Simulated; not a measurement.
`BOC(=N)Cl` + `C[NH][GeH3]` → `B[N](C)[GeH3]` + `N=C(O)Cl` at 400 K and 1 bar (ligand exchange at a B–O bond).

Computed with an electronic-structure code on PBE0-D4/def2-TZVP structures; ΔE is electronic, products minus reactants. CBS: MP2 limit from def2 TZ/QZ plus the TZ coupled-cluster correction, frozen cores. For Ge outer-core shells are correlated without core-valence functions, which leaves a few kJ/mol of doubt a bond. Scalar relativity is left out up to krypton. One conformer a species, not always the lowest.

```tsv
species	CCSD(T)/CBS energy (Eh)	H − E (kJ/mol)	S (J/(mol·K))
`BOC(=N)Cl`	-654.30551	153.1	343.1
`C[NH][GeH3]`	-2173.06430	229.8	337.7
`B[N](C)[GeH3]`	-2198.49616	267.2	368.1
`N=C(O)Cl`	-628.89533	117.9	301.0
```

H − E and S are ideal-gas, rigid-rotor, harmonic terms from PBE0-D4/def2-TZVP, for one conformer and one mirror image of each species. 1 Eh = 2625.50 kJ/mol, R = 8.31446 J/(mol·K).

Question: By hand: ΔE, ΔH, ΔS and ΔG.

Answer: ΔE = (-2198.49616) + (-628.89533) − (-654.30551) − (-2173.06430) = -0.02168 Eh = -56.9 kJ/mol. Δ(H − E) = 267.2 + 117.9 − 153.1 − 229.8 = 2.2, so ΔH = -54.7 kJ/mol. ΔS = 368.1 + 301.0 − 343.1 − 337.7 = -11.7 J/(mol·K). ΔG = -54.7 − 400 × (-11.7)/1000 = -50.0 kJ/mol.

Question: By hand: the equilibrium constant, and the temperature at which ΔG would vanish if ΔH and ΔS stayed fixed.

Answer: log₁₀ K = −ΔG/(RT ln 10) = 6.5. ΔG = 0 at ΔH/ΔS = 4675 K, far beyond where these terms or the molecules hold.

The number of gas molecules stays the same, so ΔS is small and ΔH decides. A doubt of 5 kJ/mol in ΔE shifts log₁₀ K by 0.7 here. Other conformers and mirror images would add mixing entropy, several J/(mol·K) or more a flexible species. These are equilibria of isolated gas molecules and say nothing of rates. Largest T1 diagnostic: 0.014 (customary marks: 0.02 for closed shells, 0.045 for open ones).

Wall-clock times of runs on species here (6 to 12 atoms): PBE0-D4/def2-TZVP relaxation (4 runs), 9.5 to 73 s each on 2 threads, plus one NVIDIA H100 GPU for one of the runs; PBE0-D4/def2-TZVP vibrational analysis (4 runs), 58 s to 3.9 min each on 2 threads, plus one NVIDIA H100 GPU for one of the runs. They ran on various AMD EPYC and Arm Neoverse processors (where recorded). Some hosts and some GPUs were shared with other jobs. The program was a development build.
